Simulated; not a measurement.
Which is lower?

The two ends of one reaction step of C5H13Al, closed shell (PBE0-D4/def2-TZVP).

A:

```
atom    x (Å)    y (Å)    z (Å)
 Al1  -0.1588   0.5690  -0.0083
  C2   1.4306   1.3194   0.8878
  C3  -0.3136   0.7535  -1.9636
  C4  -1.8105   0.4189   1.0598
  C5  -0.1217  -2.0462   0.0434
  C6   1.1614  -1.6892  -0.0168
  H7   2.3614   1.1677   0.3334
  H8   1.2985   2.4040   0.9869
  H9   1.5741   0.9301   1.9005
 H10  -1.0768   0.1001  -2.3986
 H11  -0.6059   1.7795  -2.2178
 H12   0.6270   0.5627  -2.4904
 H13  -2.2471   1.4188   1.1747
 H14  -1.6326   0.0396   2.0708
 H15  -2.5794  -0.2059   0.5961
 H16  -0.5997  -2.2933   0.9840
 H17  -0.7294  -2.1286  -0.8513
 H18   1.6443  -1.4683  -0.9627
 H19   1.7782  -1.6318   0.8723
```

B:

Al1  (-1.043, 0.129, -0.153)
C2  (2.304, 0.157, 0.583)
C3  (-0.562, 1.139, -1.763)
C4  (-2.798, 0.431, 0.663)
C5  (0.179, -1.218, 0.600)
C6  (1.636, -1.137, 0.151)
H7  (3.352, 0.200, 0.274)
H8  (1.800, 1.028, 0.147)
H9  (2.273, 0.269, 1.671)
H10  (-1.377, 1.139, -2.494)
H11  (-0.379, 2.191, -1.513)
H12  (0.337, 0.764, -2.260)
H13  (-3.012, 1.499, 0.773)
H14  (-2.904, -0.036, 1.646)
H15  (-3.593, 0.027, 0.024)
H16  (0.122, -1.173, 1.696)
H17  (-0.243, -2.202, 0.346)
H18  (1.697, -1.224, -0.940)
H19  (2.211, -1.983, 0.549)
(Å)

Computed with an electronic-structure code (basis: def2-TZVPP); correlated methods freeze the cores. B3LYP uses VWN-RPA correlation.

**Question.** Which structure is lower at CCSD(T), and by how much? (To be estimated.)

**Answer.** The calculation gives: B, by 56.5 kJ/mol (electronic energy, against the other). By their contacts, A is a complex of C₃H₉Al ([CH3][Al]([CH3])[CH3]) + C₂H₄ (C=C) and B is C₅H₁₃Al ([CH3][CH2][CH2][Al]([CH3])[CH3]).

All methods give the same order:

| method | E(B) − E(A) (kJ/mol) |
| --- | --- |
| SPW92 | -81.5 |
| PBE-D4 | -60.5 |
| BLYP-D4 | -43.5 |
| r2SCAN-D4 | -57.8 |
| B97M-V | -61.9 |
| PBE0-D4 | -69.2 |
| B3LYP-D4 | -52.7 |
| r2SCAN0-D4 | -65.8 |
| BHLYP-D4 | -60.3 |
| CAM-B3LYP-D4 | -62.3 |
| wB97X-V | -67.9 |
| wB97M-V | -57.4 |
| B2PLYP | -59.0 |
| PBE-QIDH | -74.0 |
| RPA on PBE | -57.4 |
| HF | -57.7 |
| MP2 | -63.4 |
| CCSD | -60.1 |
| CCSD(T) | -56.5 |

No T1 diagnostic of these runs exceeds 0.010.

Labels in which every atom is bracketed show which atoms are joined, not bond orders.

For scale, one of the runs: CCSD(T)/def2-TZVPP, 379 basis functions, launched by `dft run in.yaml --threads 4 --pin off --events-out ev --progress --plain --max-ram 46080MiB --backend cuda --devices 0, --max-vram 37GiB`. Hardware: 4 CPU threads of an AMD EPYC 7R13 and a share of one NVIDIA H100, shared host. Wall time 8.5 s; peak host memory 0.9 GiB.
